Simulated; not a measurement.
Reactions of CH$_{4}$AlClO$_{2}$ (`C[O][Al]([OH])[Cl]`).

Calculated with an electronic-structure code (gas phase, PBE0-D4/def2-TZVP geometries, no zero-point term in ΔE). CCSD(T)/CBS is the MP2 limit (def2-TZVPP, def2-QZVPP) plus CCSD(T) − MP2 in def2-TZVPP, frozen cores. This one scheme is used for every species. DFT in def2-TZVPP. B3LYP here is the variant with VWN-RPA as its local correlation; programs differ in this. Triplets are unrestricted, without spin–orbit coupling. For Br outer-core shells are correlated without core-valence functions, which leaves a few kJ/mol of doubt a bond. Scalar relativity is left out up to krypton. One conformer a species, not always the lowest.

```tsv
reaction	B3LYP-D4 (kcal/mol)	CCSD(T)/CBS(def2) (kcal/mol)
`C[O][Al]([OH])[Cl]` + H–F → `C[O][Al]([F])[Cl]` + H₂O	-10.8	-10.9
`C[O][Al]([OH])[Cl]` + HBr → `[OH][Al]([Cl])[Br]` + CH₃OH	-4.9	-6.7
`C[O][Al]([OH])[Cl]` + HCl → `C[O][Al]([Cl])[Cl]` + H₂O	-5.3	-6.5
`C[O][Al]([OH])[Cl]` + H₂ → `[OH][AlH][Cl]` + CH₃OH	26.2	25.9
`C[O][Al]([OH])[Cl]` → `[CH2]` (triplet) + `[OH][Al]([OH])[Cl]`	89.7	89.4
`C[O][Al]([OH])[Cl]` + HCl → `[OH][Al]([Cl])[Cl]` + CH₃OH	-5.4	-6.4
```

Largest T1 diagnostic: 0.011, for `C[O][Al]([F])[Cl]`.

Wall times of runs on species here (2 to 9 atoms): PBE0-D4/def2-TZVPP single point (14 runs), 0.05 to 6 s each; PBE0-D4/def2-TZVP vibrational analysis (14 runs), 0.15 s to 2.8 min each. They ran on 2 to 4 threads of various AMD EPYC, Arm Neoverse and Intel Xeon processors (where recorded). Some hosts were shared, and the program was a development build.
